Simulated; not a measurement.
The numbers below are computed, except where a source is named.
Initial-state core-level shifts of the seaborgium ion Sg2+ when its valence configuration changes from [Rn] 5f14 6d3 7s1. Code: a radial shooting solver on a logarithmic mesh with Libxc functionals. Model: Dirac Kohn-Sham, PBEsol, spin-unpolarised, spherical densities, point nucleus; open shells fill j = l - 1/2 first. Shifts are changes of the shell-averaged eigenvalues in eV (positive: less bound).

valence	3s	3d	5d	6s
5f14 6d4	+2.104	+2.112	+2.113	+2.102
5f13.5 6d3.5 7s1	-3.810	-3.803	-3.300	-2.108
5f14 6d3 7p1	-1.107	-1.107	-1.107	-1.101
5f13 6d3 7s2	-10.007	-10.002	-8.927	-6.456
5f14 6d2 7s2	-2.217	-2.227	-2.219	-2.193
5f14 6d2 7p2	-4.402	-4.412	-4.401	-4.356
5f14 6d1 7s1 7p2	-6.713	-6.733	-6.701	-6.606
5f14 6d1.5 7s1 7p1.5	-5.009	-5.024	-5.005	-4.943
5f14 6d2 7s1 7p1	-3.322	-3.331	-3.321	-3.286

Run times: 10 timed runs behind this needed 0.22 to 0.24 s of wall time each (median 0.23 s), on one thread (processor not recorded).
